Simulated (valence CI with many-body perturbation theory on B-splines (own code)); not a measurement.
## Bk25+: one-electron terms

Computed by configuration interaction combined with many-body perturbation theory (CI+MBPT): four valence electrons over a frozen Dirac-Fock core [Xe] 4f14, a basis of 9 s, 9 p, 10 d, 8 f, 5 g, 3 h, 1 i functions for each j, with the one-electron correlation potential Σ1 (screened to all orders), the two-electron term Σ2, the three-electron term Σ3, Breit, model QED; selected single and double excitations, second order for the rest (own B-spline code, finite nucleus).

No measured levels were compared; by estimate terms of the open shell hold to 2 to 4 % of their energy, and close levels can change places. Only levels of the ground parity were solved; by the run's estimate the other parity begins above the list, which can be wrong where configurations are misplaced.

These are the spectroscopic orbitals of the CI (the correlating ones are not listed), shaped by the core and the other valence electrons. h is the expectation value of the core's Dirac-Fock operator, without the valence repulsion; Σ1 is computed up to l = 3 at one energy for each symmetry, that of its lowest orbital but kept below the first core excitation, so for empty shells it is not the orbital's own correlation shift; Breit and QED include the response of the core.

| Orbital | h (hartree) | Σ1 (cm⁻¹) | Breit (cm⁻¹) | QED (cm⁻¹) | ⟨r⟩ (bohr) |
| --- | --- | --- | --- | --- | --- |
| 6s1/2 | -22.647 | -14695 | 3327 | 2807 | 1.019 |
| 7s1/2 | -14.769 | -5676 | 1746 | 1468 | 1.563 |
| 8s1/2 | -10.426 | -2946 | 1012 | 864 | 2.221 |
| 6p1/2 | -21.305 | -13678 | 5031 | 294 | 1.057 |
| 7p1/2 | -14.044 | -5643 | 2711 | 161 | 1.615 |
| 8p1/2 | -9.9884 | -3004 | 1582 | 96.9 | 2.291 |
| 6p3/2 | -19.86 | -10087 | 2291 | 415 | 1.140 |
| 7p3/2 | -13.273 | -4495 | 1283 | 234 | 1.713 |
| 8p3/2 | -9.5245 | -2477 | 904 | 143 | 2.406 |
| 5d3/2 | -29.394 | -19423 | 4218 | -610 | 0.6893 |
| 6d3/2 | -17.752 | -8676 | 1849 | -194 | 1.207 |
| 7d3/2 | -12.098 | -4286 | 1022 | -103 | 1.821 |
| 5d5/2 | -28.789 | -17976 | 2336 | -309 | 0.7065 |
| 6d5/2 | -17.477 | -8556 | 1104 | -76.2 | 1.228 |
| 7d5/2 | -11.946 | -4261 | 637 | -39.0 | 1.845 |
| 5f5/2 | -23.261 | -32274 | 495 | -475 | 0.7737 |
| 6f5/2 | -14.946 | -9328 | 341 | -187 | 1.347 |
| 5f7/2 | -23.12 | -28369 | -289 | -370 | 0.7808 |
| 6f7/2 | -14.873 | -8863 | -23.9 | -141 | 1.355 |
| 5g7/2 | -18.11 |  | -451 | -201 | 0.8755 |
| 5g9/2 | -18.102 |  | -675 | -182 | 0.8770 |

Among the shells of the start configuration 5d4, Σ1 is largest in size for 5d3/2, where it is 0.30 % of h.

Lowest root of each symmetry, sizes in configuration state functions:

```tsv
J	Parity	Roots	Reference	Variational	Second order	Change by selected CI (cm⁻¹)	Change by second order (cm⁻¹)
0	even	5	23	8845	80854	-11208	-4
1	even	4	54	17334	239268	-9398	-9
2	even	8	80	26103	325838	-10668	-16
3	even	6	85	24879	385557	-10856	-24
4	even	7	80	25534	475531	-10152	-27
5	even	2	61	21517	289629	-8956	-20
6	even	2	43	18203	219737	-8735	-17
```

Run time: the run behind this took 4.9 min (wall time) on one thread of AMD EPYC 7R43 (Zen 3). The host was shared with other jobs, which can slow a run.
